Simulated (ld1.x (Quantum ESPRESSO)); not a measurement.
## Po (Z = 84): excitation energies, all-electron against TM

Po (Z = 84), norm-conserving Troullier–Martins (Kleinman–Bylander form), made with ld1.x (Quantum ESPRESSO) 7.5 (PBE, scalar-relativistic). Core [Xe] 4f14, reference 5d10 6s2 6p4. Waves: 6s (bound): rc 1.80 bohr; 5d (bound): rc 1.70 bohr; 6p (bound): rc 2.05 bohr. Local part: the p channel. Core correction: none.

Energies are relative to the spin-unpolarised reference configuration 5d10 6s2 6p4; without spin polarisation the order of configurations can differ from experiment.

| valence configuration | charge | ΔE all-electron (eV) | error AE − PS (meV) |
| --- | --- | --- | --- |
| 5d10 6s2 6p2 | +2 | 26.204 | -4.0 |
| 5d10 6s2 6p1 | +3 | 51.713 | -4.7 |
| 5d9 6s2 6p4 | +1 | 39.724 | -193 |
| 5d10 6s1 6p5 | 0 | 11.456 | -5.0 |
| 5d9 6s2 6p5 | 0 | 29.352 | -244 |
| 5d10 6s2 6p3.5 | +0.5 | 3.686 | -1.3 |

Task: What are ΔE and the potential's error for 5d10 6s2 6p3?

Result: ΔE = 9.209 eV all-electron; the error (AE − PS) is -2.5 meV.

The calculation behind this took 2.2 s (wall time) on one thread (processor not recorded).
